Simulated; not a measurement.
The structure below was handed to an optimiser as a first guess. Neopentasilane (intended: SMILES [SiH3][Si]([SiH3])([SiH3])[SiH3]), bond Si2-Si5 stretched by 0.5 A.

```xyz
17

Si    -0.4917    -0.8436    -2.1732
Si    -0.1083     0.0362    -0.0354
Si    -0.1321     2.3778    -0.1265
Si    -1.7825    -0.6896     1.4292
Si     2.4316    -0.8567     0.8802
H     -1.7823    -0.4305    -2.7287
H     -0.4876    -2.3079    -2.1851
H      0.5212    -0.4188    -3.1420
H      0.1180     2.9876     1.1817
H     -1.4181     2.9033    -0.5885
H      0.8837     2.9169    -1.0330
H     -3.1154    -0.2453     1.0148
H     -1.8502    -2.1480     1.5345
H     -1.5860    -0.1873     2.7911
H      2.5184    -2.3163     0.9634
H      3.5222    -0.4282     0.0019
H      2.7587    -0.3503     2.2153
```
Charge 0, spin multiplicity 1.

Question: Does this structure survive relaxation with B3LYP (VWN5)/def2-TZVP, restricted, and what comes out?

Answer: After 8 energy evaluations the energy has fallen by 17.8 kcal/mol and the intended bonds are there. Against the start: Newly counted as bonds: Si2–Si5 (2.84 → 2.36 Å). The end point (Td): minimum.

Final geometry:
```xyz
17

Si    -0.4005    -0.8769    -2.1499
Si    -0.0001     0.0000     0.0001
Si    -0.0195     2.3542    -0.0959
Si    -1.6814    -0.7399     1.4758
Si     2.1012    -0.7375     0.7700
H     -1.7211    -0.4265    -2.6563
H     -0.3914    -2.3608    -2.1146
H      0.6469    -0.4226    -3.0986
H      0.2304     2.9304     1.2491
H     -1.3350     2.8428    -0.5798
H      1.0333     2.8443    -1.0204
H     -3.0157    -0.2839     1.0123
H     -1.6906    -2.2223     1.5501
H     -1.4482    -0.2021     2.8395
H      2.1371    -2.2198     0.8396
H      3.1776    -0.2836    -0.1458
H      2.3766    -0.1963     2.1244
```

Bonds are judged by distance (1.2 times the sum of covalent radii, 1.32 for bridging hydrogen, 1.5 where pieces are held stiffly; atoms across a flat four-ring of two O, N, S or halogen bridges, and doubly bridged s-block atoms, are not joined).
